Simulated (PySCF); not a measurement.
Isomers of C4H13NOSi, mass 119.077 u with the commonest isotopes. Method: PySCF 2.14.0, PBE0-D3(BJ)/def2-SVP geometry optimisation, gas phase. One conformer each, none proved a minimum here; rigid rotors.

Task: Order these by dipole moment, smallest first.
A. `[CH3:1][O:2][Si@@H:3]([CH3:4])[N:5]([CH3:6])[CH3:7]` with C1–O2–Si3–C4 70°, O2–Si3–N5–C6 -90°
B. `[CH3:1][NH:2][SiH2:3][O:4][CH:5]([CH3:6])[CH3:7]` with C1–N2–Si3–O4 -89°, N2–Si3–O4–C5 65°, Si3–O4–C5–C6 142°
C. `[CH3:1][CH2:2][O:3][Si@H:4]([NH2:5])[CH2:6][CH3:7]` with C1–C2–O3–Si4 96°, C2–O3–Si4–N5 43°, O3–Si4–N5–H -108° and 65°, O3–Si4–C6–C7 -53°

Result: A (0.61 D), B (1.81 D), C (2.24 D).

Task: Order these by rotational constant C, smallest first.
A. `[CH3:1][O:2][Si@@H:3]([CH3:4])[N:5]([CH3:6])[CH3:7]` with C1–O2–Si3–C4 70°, O2–Si3–N5–C6 -90°
B. `[CH3:1][NH:2][SiH2:3][O:4][CH:5]([CH3:6])[CH3:7]` with C1–N2–Si3–O4 -89°, N2–Si3–O4–C5 65°, Si3–O4–C5–C6 142°
C. `[CH3:1][C:2]([CH3:3])([CH3:4])[Si@@H:5]([NH2:6])[OH:7]` with C2–Si5–N6–H -29° and -172°, C2–Si5–O7–H -78°

Result: B (1018 MHz), A (1154 MHz), C (1433 MHz).

Task: Order these by out-of-plane moment Σ m c² = (Ia + Ib − Ic)/2, smallest first.
A. `[CH3:1][C:2]([CH3:3])([CH3:4])[Si@@H:5]([NH2:6])[OH:7]` with C2–Si5–N6–H -29° and -172°, C2–Si5–O7–H -78°
B. `[CH3:1][CH2:2][O:3][Si@H:4]([NH2:5])[CH2:6][CH3:7]` with C1–C2–O3–Si4 96°, C2–O3–Si4–N5 43°, O3–Si4–N5–H -108° and 65°, O3–Si4–C6–C7 -53°
C. `[CH3:1][NH:2][SiH2:3][O:4][CH:5]([CH3:6])[CH3:7]` with C1–N2–Si3–O4 -89°, N2–Si3–O4–C5 65°, Si3–O4–C5–C6 142°
D. `[CH3:1][O:2][Si@@H:3]([CH3:4])[N:5]([CH3:6])[CH3:7]` with C1–O2–Si3–C4 70°, O2–Si3–N5–C6 -90°

Result: C (28.67 u·Å²), D (39.18 u·Å²), B (43.34 u·Å²), A (65.34 u·Å²).

```
             SMILES  point group  Ia (u·Å²)  Ib (u·Å²)  Ic (u·Å²)      κ  μa (D)  μb (D)  μc (D)
     CN[SiH2]OC(C)C           C1     146.00     407.75     496.40  -0.82    0.62    1.69    0.18
  CO[Si@@H](C)N(C)C           C1     168.26     348.15     438.06  -0.68    0.14    0.59    0.07
     CCO[Si@H](N)CC           C1     230.60     288.93     432.86   0.14    0.09    0.81    2.08
CC(C)(C)[Si@@H](N)O           C1     187.54     295.69     352.56  -0.56    0.01    1.87    1.00
```

Timing: 4 timed runs behind this (PBE0-D3(BJ)/def2-SVP geometry optimisation; inputs of 20 atoms) took 2.7 to 6.9 min of wall time each, on one thread of Arm Neoverse N1 or Arm Neoverse V2. The hosts were shared, so the times are rough.
